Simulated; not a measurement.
Reaction (substitution at a C–O bond): `CO[CH2][ZnH]` + `O[SiH2]N[SiH2]Cl` → `CO[SiH2]N[SiH2]Cl` + `O[CH2][ZnH]`

Program: an electronic-structure code. Geometries: PBE0-D4/def2-TZVP. ΔE: electronic, gas phase. CCSD(T)/CBS is the MP2 limit (def2-TZVPP, def2-QZVPP) plus CCSD(T) − MP2 in def2-TZVPP, frozen cores. DFT in def2-TZVPP. Scalar relativity is left out up to krypton. One conformer a species, not always the lowest.

```json
{"species": "`CO[CH2][ZnH]`", "ωB97M-V energy (Eh)": "-1934.28336"}
{"species": "`O[SiH2]N[SiH2]Cl`", "ωB97M-V energy (Eh)": "-1172.91267"}
{"species": "`CO[SiH2]N[SiH2]Cl`", "ωB97M-V energy (Eh)": "-1212.19830"}
{"species": "`O[CH2][ZnH]`", "ωB97M-V energy (Eh)": "-1894.98826"}
```

(1) Work out ΔE.

Largest T1 diagnostic among the species: 0.014.

## Answers

(1) ΔE = (-1212.19830) + (-1894.98826) − (-1934.28336) − (-1172.91267) = 0.00947 Eh = +24.9 kJ/mol. CCSD(T)/CBS gives +26.1 kJ/mol.

The D4 term adds −5.0 kJ/mol with B3LYP and −3.1 kJ/mol with PBE0; it sums over pairs of atoms, weighted by their polarisabilities, and B3LYP, whose exchange is more repulsive, gets the larger term.

B3LYP here is the variant with VWN-RPA as its local correlation; programs differ in this.

Wall-clock times of runs on species here: PBE0-D4/def2-TZVP vibrational analysis (2 runs), 85 to 98 s each. They ran on 2 to 4 threads of Arm Neoverse V1 or Arm Neoverse V2. Shared hosts; development build.
